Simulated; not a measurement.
All-electron atom: Fm+ in [Rn] 5f12 7s1.

Calculated with a radial shooting solver on a logarithmic mesh with Libxc functionals: Dirac Kohn-Sham, relativistic LDA (MacDonald-Vosko exchange, VWN5 correlation), spin-unpolarised, spherical densities, finite nucleus; open shells are shared between the two j in proportion to 2j + 1; Fermi nuclear charge, rms radius 5.89 fm.

Energy parts (eV):
part                       energy
total                  -946171.52
kinetic                1211002.65
electron-nucleus      -2493553.91
Hartree                 348621.03
exchange-correlation    -12241.29

Orbitals (lengths in bohr, moments of r in powers of bohr; r(90%) holds 90 % of the orbital's charge):
| orbital | occ. | eigenvalue (eV) | r(90%) | small-component weight |
|---|---|---|---|---|
| 1s1/2 | 2 | -140965.0 | 0.0226 | 1.54e-01 |
| 2s1/2 | 2 | -27225.37 | 0.0793 | 3.69e-02 |
| 2p1/2 | 2 | -26374.08 | 0.0681 | 3.72e-02 |
| 2p3/2 | 4 | -20629.05 | 0.0831 | 3.03e-02 |
| 3s1/2 | 2 | -7060.075 | 0.192 | 1.28e-02 |
| 3p1/2 | 2 | -6662.016 | 0.184 | 1.28e-02 |
| 3p3/2 | 4 | -5307.526 | 0.212 | 1.08e-02 |
| 3d3/2 | 4 | -4681.439 | 0.189 | 1.07e-02 |
| 3d5/2 | 6 | -4419.204 | 0.196 | 1.02e-02 |
| 4s1/2 | 2 | -1885.732 | 0.402 | 4.82e-03 |
| 4p1/2 | 2 | -1699.675 | 0.402 | 4.73e-03 |
| 4p3/2 | 4 | -1331.411 | 0.455 | 3.93e-03 |
| 4d3/2 | 4 | -1037.102 | 0.457 | 3.72e-03 |
| 4d5/2 | 6 | -971.2722 | 0.472 | 3.54e-03 |
| 4f5/2 | 6 | -581.3078 | 0.464 | 3.21e-03 |
| 4f7/2 | 8 | -562.9359 | 0.472 | 3.13e-03 |
| 5s1/2 | 2 | -437.7667 | 0.802 | 1.68e-03 |
| 5p1/2 | 2 | -360.4847 | 0.832 | 1.58e-03 |
| 5p3/2 | 4 | -264.4304 | 0.948 | 1.28e-03 |
| 5d3/2 | 4 | -151.1424 | 1.06 | 1.06e-03 |
| 5d5/2 | 6 | -136.8549 | 1.10 | 9.93e-04 |
| 6s1/2 | 2 | -66.1573 | 1.80 | 4.02e-04 |
| 6p1/2 | 2 | -43.2369 | 2.04 | 3.19e-04 |
| 6p3/2 | 4 | -28.7409 | 2.47 | 2.17e-04 |
| 5f5/2 | 5.14286 | -13.1702 | 1.77 | 5.23e-04 |
| 5f7/2 | 6.85714 | -11.2006 | 1.86 | 4.92e-04 |
| 7s1/2 | 1 | -9.8338 | 5.03 | 4.82e-05 |
| 6d3/2 | 0 | -6.9703 | 4.54 | 6.97e-05 |
| 6d5/2 | 0 | -6.3470 | 4.87 | 5.90e-05 |
| 7p1/2 | 0 | -6.1998 | 6.29 | 3.04e-05 |
| 7p3/2 | 0 | -5.0000 | 7.29 | 2.37e-05 |

The highest occupied level is 7s1/2 at -9.834 eV. The electron density at the nucleus is 1.194e+07 e/bohr^3.

Time and hardware: the run behind this took 0.2 s (wall time) on one thread (processor not recorded).
